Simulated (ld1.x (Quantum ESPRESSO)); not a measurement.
**Pseudopotential generation for Ge (Z = 32): TM, PBE, scalar-relativistic.**

| Item | Value |
| --- | --- |
| Element | Ge |
| Generator | ld1.x (Quantum ESPRESSO) 7.5 |
| Type | norm-conserving Troullier–Martins (Kleinman–Bylander form) |
| Functional | PBE |
| Relativity | scalar-relativistic |
| Frozen core | [Ar] |
| Valence charge | 14 |
| Reference configuration | 3d10 4s2 4p2 |
| Partial waves | 4s (bound): rc 1.45 bohr; 4p (bound): rc 1.80 bohr; 3d (bound): rc 0.75 bohr |
| Local potential | the d channel |
| Core correction | none |

All-electron outer shells of the reference configuration (PBE, scalar-relativistic, ld1.x):

| shell | level (eV) | outermost node (bohr) | outermost maximum (bohr) |
| --- | --- | --- | --- |
| 3s | -168.49 | 0.26 | 0.54 |
| 3p | -115.62 | 0.23 | 0.54 |
| 3d | -29.31 | – | 0.50 |
| 4s | -11.73 | 0.77 | 1.75 |
| 4p | -3.90 | 0.82 | 2.22 |

(1) Estimate the cutoffs (Ry, on a coarse ladder) from which the occupation-weighted sum of valence levels, in a spherical-Bessel basis at the reference potential, stays within 10 and 1 mRy of its value at 400 Ry.

(2) What does a ghost test show?

(3) Which valence shell sets the plane-wave cutoff?

## Answers

(1) over 300 Ry and over 300 Ry.

(2) Ghost states, extra bound levels that the all-electron valence spectrum of the same l lacks: s at -754.8 eV, p at -348.0 eV. A true bound ghost makes a file unfit for plane-wave use. The logarithmic derivative shows an extra or strongly shifted pseudo pole above the reference energy (s near 1.13 Ry).

(3) 3d: its level needs over 300 Ry to come within 1 mRy, against 45 Ry for 4s.

Its largest configuration-test error is +181 meV (3d10 4s0 4p0). 1 of 7 tests not solved or not reliable. Not counted: 3d9 4s2 4p3 (solver errors, printed error -143 eV).

The run behind this took 6.5 s of wall time on one thread (processor not recorded).
